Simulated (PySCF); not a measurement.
CH₅AlBrNO. Atoms are numbered in the order given.

```xyz
10

Al    -0.6664     0.5390     0.0000
Br     0.4343    -1.4298     0.0000
O      0.1983     1.9870     0.0000
C      1.5202     2.4133     0.0000
H      1.7288     3.0333     0.8899
H      2.2408     1.5745     0.0000
H      1.7288     3.0333    -0.8899
N     -2.4214     0.5561     0.0000
H     -3.0045    -0.2717     0.0000
H     -2.9875     1.3963     0.0000
```

Geometry: PBE0-D3(BJ)/def2-SVP. The structure was generated by enumeration; whether it is a known compound was not checked. Other conformers were not sampled.

All values below come from PBE/def2-TZVP (PySCF).

ESP charges are fitted to the potential on shells at 1.4 to 2.0 van der Waals radii. Atomic charges (e):

| atom | Löwdin | Mulliken | ESP fit | IAO | meta-Löwdin |
|---|---|---|---|---|---|
| Al1 | -0.42 | 0.52 | 0.87 | 1.06 | 0.95 |
| Br2 | 0.28 | -0.26 | -0.26 | -0.31 | -0.31 |
| O3 | 0.11 | -0.27 | -0.33 | -0.63 | -0.60 |
| C4 | (withheld) | -0.21 | -0.26 | -0.20 | -0.12 |
| H5 | (withheld) | 0.11 | 0.12 | 0.14 | 0.11 |
| H6 | (withheld) | 0.11 | 0.07 | 0.13 | 0.10 |
| H7 | (withheld) | 0.11 | 0.12 | 0.14 | 0.11 |
| N8 | (withheld) | -0.59 | -1.18 | -0.88 | -0.73 |
| H9 | 0.17 | 0.23 | 0.41 | 0.28 | 0.25 |
| H10 | 0.17 | 0.23 | 0.43 | 0.28 | 0.24 |

**Question.** What belongs in the gaps? (An estimate is asked for; the answer gives what the named calculation found.)

**Answer.** 
- C4, Löwdin: -0.38
- H5, Löwdin: 0.11
- H6, Löwdin: 0.11
- H7, Löwdin: 0.11
- N8, Löwdin: -0.24
